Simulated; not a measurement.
The first iterations of a band of BH4N + CH4O (12 atoms, charge 0, multiplicity 1).

Method: RKS B3LYP/6-31G*.

| Property | Result |
| --- | --- |
| movable images | 7 |
| climbing image | yes |
| spring | 5.0 eV/Å² |
| optimiser | quadratic models (default) |
| start path | through a guess of the saddle point |
| force threshold | 0.05 eV/Å |
| iteration limit | 51 |
| end points | relaxed |

First end point:

```xyz
12
Properties=species:S:1:pos:R:3
B 0.201 -0.635 0.286
N 0.115 -0.424 1.668
H -0.745 -0.528 2.192
H 0.928 -0.295 2.257
H 1.271 -0.580 -0.240
H -0.805 -0.853 -0.322
O -0.225 2.590 0.649
C -1.602 2.855 0.450
H -2.112 2.058 -0.113
H -2.146 3.013 1.396
H -1.671 3.778 -0.134
H -0.149 1.738 1.109
```

Last end point:

```xyz
12
Properties=species:S:1:pos:R:3
B -0.058 0.494 0.147
N 0.144 0.131 1.840
H -0.707 0.293 2.381
H 0.423 -0.841 1.972
H 1.019 0.155 -0.293
H -0.999 -0.220 -0.151
O -0.266 1.900 0.068
C -1.568 2.402 0.220
H -2.300 1.839 -0.379
H -1.917 2.379 1.271
H -1.583 3.451 -0.102
H 0.875 0.732 2.221
```

| iteration | highest image above the first end (eV) | largest band force component (eV/Å) |
| --- | --- | --- |
| 1 | 3.821 | 23.506 |
| 2 | 1.148 | 2.340 |
| 3 | 0.866 | 5.448 |
| 4 | 0.552 | 0.927 |
| 5 | 0.446 | 0.596 |

Does the band converge within its limit, and where does its top end?

It converged. It ended after 15 iterations with the highest image 0.488 eV above the first end. A vibrational analysis at the climbing image gives one clearly imaginary mode, 1245i cm⁻¹: a first-order saddle point. The orbitals stay closed-shell, which can raise the energy where a bond breaks towards radicals; this wasn't checked here.

Run time: 5.5 min on 1 thread of AMD EPYC 7R43 64-Core Processor (Zen 3), with other jobs on the host, peak memory 0.16 GiB.
